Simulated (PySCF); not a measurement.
⁷³Ge shieldings along a series

GIAO PBE0/pcSseg-1 on PBE0-D3(BJ)/def2-SVP geometries (PySCF 2.14.0 with density-fitted response routines, gas phase, non-relativistic):

| SMILES | IAO charge (e) of Ge | σ(Ge) (ppm) |
| --- | --- | --- |
| O=[C](O)[GeH3] | 0.428 | 1594.0 |
| C[C](=O)[GeH2][C](=O)O | 0.489 | 1577.3 |
| O=[C](O)[GeH2][CH2]Cl | 0.602 | 1501.6 |
| O=[C](O)[GeH2][CH2]F | 0.580 | 1526.1 |
| CC(C)[O][GeH2][C](=O)O | 0.807 | 1430.5 |
| C=[N][GeH2][C](=O)O | 0.697 | 1504.8 |

Problem. Fit σ(Ge) as a line in the IAO charge of Ge. How well does it hold?

Solution. σ = 1771.7 − 415.1 x, with x in e; correlation -0.97, rms deviation 13.2 ppm, largest 22.5 ppm at `C=[N][GeH2][C](=O)O`. A charge says how many electrons sit at the atom, not how easily they circulate, so such a line holds only within like compounds.

Problem. A further member, `O=[C](O)[GeH2][N]1CCCC1`, has x = 0.700. What does the line predict, and what does the calculation give?

Solution. The line gives 1481.1 ppm; the calculation 1445.6 ppm, a difference of -35.5 ppm, outside the usual scatter of the fit.

Spin–orbit effects of the fourth-row atoms are absent.

Time and hardware: 7 timed runs behind this (PBE0/pcSseg-1 NMR shielding; inputs of 8 to 20 atoms) needed 8 to 64 s of wall time each (median 20 s), on one thread of Arm Neoverse N1 or Arm Neoverse V2 (where recorded). Some hosts were shared with other jobs, which can slow a run.
